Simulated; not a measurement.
Values are calculated unless marked as measured or tabulated.
The terbium ion Tb17+, 48 electrons, occupied as [Kr] 4d10 4f2. Level of theory: scalar-relativistic Kohn-Sham, LDA (Slater exchange, Perdew-Zunger correlation), spin-polarised, spherical densities, finite nucleus; open shells are filled with parallel spins first (spin-orbit coupling, left out, can overturn this in heavy ions); Fermi nuclear charge, rms radius 5.06 fm (a radial shooting solver on a logarithmic mesh with Libxc functionals).

X-ray form factor f0, the Fourier transform of the density (f0(0) = 48):

sin(theta)/lambda (1/angstrom),f0 (electrons)
0.05,47.843
0.1,47.378
0.15,46.619
0.2,45.592
0.25,44.328
0.3,42.866
0.4,39.513
0.5,35.875
0.6,32.258
0.8,25.938
1,21.380
1.25,17.800
1.5,15.507
2,11.920

Time and hardware: the run behind this needed 0.18 s (wall time) on one thread of Arm Neoverse V2. The host was shared, so the time is rough.
